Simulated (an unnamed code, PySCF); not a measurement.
The PySCF input:
```python
from pyscf import gto, scf

mol = gto.Mole()
mol.atom = '''
    F    -0.58660000   -0.60490000   -1.07020000
    C    -0.11260000    0.00460000   -0.00080000
    F    -0.60050000   -0.58490000    1.07350000
    F    -0.51680000    1.26010000   -0.01510000
    Br    1.81660000   -0.07500000    0.01250000
'''
mol.basis = 'sto-3g'
mol.charge = -1
mol.spin = 1
mol.verbose = 4
mol.build()

mf = scf.UHF(mol)
mf.kernel()
```

### Question
Write the same job for the unnamed code.

### Answer
Several could match; the one computed here: 
Unnamed-code input:
```yaml
crystal:
  periodic: [false, false, false]
  atoms:
    - {symbol: F, position_ang: [-0.58660000, -0.60490000, -1.07020000]}
    - {symbol: C, position_ang: [-0.11260000, 0.00460000, -0.00080000]}
    - {symbol: F, position_ang: [-0.60050000, -0.58490000, 1.07350000]}
    - {symbol: F, position_ang: [-0.51680000, 1.26010000, -0.01510000]}
    - {symbol: Br, position_ang: [1.81660000, -0.07500000, 0.01250000]}
basis:
  gaussian:
    orbitals: STO-3G
hamiltonian:
  xc: hf
total_charge: -1
magnetization: {spin_polarized: true, initial_magnetization: 1}
accuracy: high
```

Both were run: PySCF gave -2875.908691 Eh and the unnamed code -2875.908692 Eh, 0.000 mEh apart.
